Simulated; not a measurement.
Values are calculated unless marked as measured or tabulated.
Bh2+, 105 electrons, occupied as [Rn] 5f14 6d4 7s1. Code: a radial shooting solver on a logarithmic mesh with Libxc functionals. Model: scalar-relativistic Kohn-Sham, PBE, spin-unpolarised, spherical densities, point nucleus.

Local quantities along the radius. ELF = 1/(1 + alpha^2) is the electron localisation function; alpha = (tau - tau_W)/tau_unif compares the Pauli kinetic energy density with that of the uniform gas. tau is taken from the large components.

r (bohr),ELF,alpha
0.001022,1.000,0.01823
0.001385,0.999,0.02367
0.001893,0.999,0.03261
0.002586,0.998,0.04818
0.003532,0.994,0.07789
0.004787,0.981,0.1385
0.00654,0.926,0.2827
0.008935,0.718,0.6261
0.01211,0.409,1.201
0.01654,0.351,1.359
0.0226,0.583,0.8449
0.03063,0.750,0.5770
0.04185,0.636,0.7560
0.05717,0.355,1.347
0.0781,0.533,0.9359
0.1058,0.692,0.6673
0.1446,0.383,1.268
0.1975,0.515,0.9708
0.2677,0.698,0.6573
0.3658,0.331,1.421
0.4997,0.538,0.9269
0.6772,0.606,0.8063
0.9252,0.460,1.083
1.264,0.506,0.9871
1.727,0.407,1.206
2.34,0.271,1.641
3.197,0.180,2.138
4.368,0.041,4.841
5.919,0.002,25.55

On this mesh the ELF has minima near r = 0.014, 0.057, 0.17, 0.43 bohr, which separate the shells, and maxima near 0.031 (0.75), 0.11 (0.69), 0.27 (0.70), 0.58 (0.64), 1.3 (0.51).

Self-consistent cycle (total energy in hartree, residual of the potential): 1: -41546.78718, 3e+01; 2: -41567.89260, 1e+01; 3: -41569.23278, 2e+00; 4: -41568.07552, 5e-01; 5: -41568.13672, 1e-01; 6: -41568.14621, 2e-02; 7: -41568.14808, 9e-03; 8: -41568.14804, 4e-04; 9: -41568.14806, 6e-05; 10: -41568.14806, 1e-05; 11: -41568.14806, 4e-06; 12: -41568.14806, 6e-07; 13: -41568.14806, 2e-08; 14: -41568.14806, 7e-09.

Cost: the run behind this took 0.28 s (wall time) on one thread of Arm Neoverse N1. The host was shared with other jobs.
